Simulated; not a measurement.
The strontium ion Sr4+, configuration [Ar] 3d10 4s1.5 4p4 4f0.5 (fractional occupations, a model configuration).

Calculated with a radial shooting solver on a logarithmic mesh with Libxc functionals: Dirac Kohn-Sham, BLYP, spin-unpolarised, spherical densities, finite nucleus; open shells fill j = l - 1/2 first; Fermi nuclear charge, rms radius 4.224 fm.

Energy parts (hartree):
part                       energy
total                 -3174.74452
kinetic                3270.56389
electron-nucleus      -7597.08993
Hartree                1255.73355
exchange-correlation   -103.95204

Orbitals (lengths in bohr, moments of r in powers of bohr; <r^-3> diverges for s and p1/2; r(90%) holds 90 % of the orbital's charge):
\begin{tabular}{lrrrrrr}
orbital & occ. & eigenvalue (hartree) & <r^-3> & r(90%) & <r> & <r^4> \\ \hline
1s1/2 & 2 & -587.5640 & - & 0.0701 & 0.03916 & 0.00001102 \\
2s1/2 & 2 & -81.23819 & - & 0.267 & 0.1722 & 0.002119 \\
2p1/2 & 2 & -74.12472 & - & 0.241 & 0.1474 & 0.001434 \\
2p3/2 & 4 & -71.60818 & 1714 & 0.247 & 0.1516 & 0.001572 \\
3s1/2 & 2 & -14.17716 & - & 0.729 & 0.4915 & 0.1207 \\
3p1/2 & 2 & -11.59277 & - & 0.746 & 0.4906 & 0.1313 \\
3p3/2 & 4 & -11.20569 & 266.5 & 0.761 & 0.5010 & 0.1424 \\
3d3/2 & 4 & -6.66508 & 36.50 & 0.800 & 0.4938 & 0.1779 \\
3d5/2 & 6 & -6.59726 & 35.11 & 0.805 & 0.4974 & 0.1828 \\
4s1/2 & 1.5 & -3.20877 & - & 1.86 & 1.286 & 5.179 \\
4p1/2 & 2 & -2.51737 & - & 2.07 & 1.409 & 7.774 \\
4p3/2 & 2 & -2.46377 & 37.15 & 2.10 & 1.434 & 8.308 \\
4d3/2 & 0 & -1.45000 & 3.396 & 2.77 & 1.842 & 24.67 \\
4d5/2 & 0 & -1.44379 & 3.279 & 2.79 & 1.851 & 25.09 \\
5s1/2 & 0 & -1.21114 & - & 4.02 & 2.841 & 113.3 \\
5p1/2 & 0 & -1.00778 & - & 4.50 & 3.171 & 177.7 \\
5p3/2 & 0 & -0.99488 & 8.990 & 4.55 & 3.210 & 186.2 \\
4f5/2 & 0.5 & -0.70334 & 0.1071 & 4.68 & 3.096 & 194.9 \\
4f7/2 & 0 & -0.70325 & 0.1069 & 4.68 & 3.097 & 195.1 \\
5f5/2 & 0 & -0.42163 & 0.05467 & 8.59 & 5.910 & 2336 \\
5f7/2 & 0 & -0.42157 & 0.05454 & 8.60 & 5.911 & 2338 \\
\end{tabular}

The highest occupied level is 4f5/2 at -19.139 eV. The configuration is held as typed, so some empty levels lie below it. Summed over all electrons, <r^2> = 23.00 bohr^2, which gives a Langevin (diamagnetic) susceptibility term of -18.2 x 10^-6 cm^3/mol.

Timing: the calculation behind this needed 0.12 s on one thread (processor not recorded).
